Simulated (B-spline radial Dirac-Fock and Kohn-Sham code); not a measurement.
**Form factor and incoherent scattering function of Pa²³⁺**

System: Pa²³⁺, [Xe] 4f14.

Input of the calculation (task.json; shells as n, l, electrons):

```json
{"items": [{
  "Z": 91,
  "q": 23,
  "cfg": [[1, 0, 2], [2, 0, 2], [2, 1, 6], [3, 0, 2], [3, 1, 6], [3, 2, 10], [4, 0, 2], [4, 1, 6], [4, 2, 10], [4, 3, 14], [5, 0, 2], [5, 1, 6]],
  "A": 231,
  "rrms": 5.6995,
  "do": ["scatter"],
  "s": [0.0, 0.08, 0.09, 0.11, 0.13, 0.15, 0.18, 0.22, 0.25, 0.3, 0.36, 0.42, 0.5, 0.59, 0.7, 0.82, 0.97, 1.15, 1.36, 1.61, 1.91, 2.25, 2.66],
  "pz": [0, 0.1, 0.14, 0.2, 0.28, 0.39, 0.54, 0.76, 1.1, 1.5, 2.1, 2.9, 4.1, 5.8, 8.1, 11.0, 16.0, 22.0, 31.0, 44.0, 61.0],
  "hv_scatter": [8047.8, 10000, 30000, 50000, 100000, 200000, 500000, 1000000]
}]}
```

Launch: `python xray_run.py task.json out`

Calculated with a radial B-spline solver, using Dirac-Fock densities. f₀ is the Fourier transform of the spherical electron density, S the Waller-Hartree incoherent function, and s = sin θ/λ. The electron scattering factor follows from the Mott-Bethe formula f_e = 0.023934 Å⁻¹·(Z − f₀)/s².

```
s (Å⁻¹)      f₀       S  f_e (Å)
      0  68.000   0.000        –
   0.08  67.562   0.382   87.652
   0.09  67.446   0.482   69.597
   0.11  67.176   0.713   47.124
   0.13  66.855   0.986   34.195
   0.15  66.484   1.297   26.079
   0.18  65.838   1.829   18.587
   0.22  64.821   2.645   12.946
   0.25  63.950   3.322   10.359
    0.3  62.319   4.544    7.627
   0.36  60.117   6.113    5.703
   0.42  57.717   7.737    4.516
    0.5  54.334   9.927    3.510
   0.59  50.451  12.368    2.788
    0.7  45.835  15.274    2.206
   0.82  41.181  18.279    1.773
   0.97  36.078  21.683    1.397
   1.15  30.986  25.213    1.086
   1.36  26.234  28.773    0.838
   1.61  21.903  32.564    0.638
   1.91  18.230  36.688    0.477
   2.25  15.547  40.885    0.357
   2.66  13.466  45.188    0.262
```

f₀ starts at the number of electrons, 68, and has fallen to half at s ≈ 1.04 Å⁻¹. The sum of ⟨r²⟩ over the electrons is 9.350 bohr². For an ion f_e diverges as s goes to zero, because of the net charge.
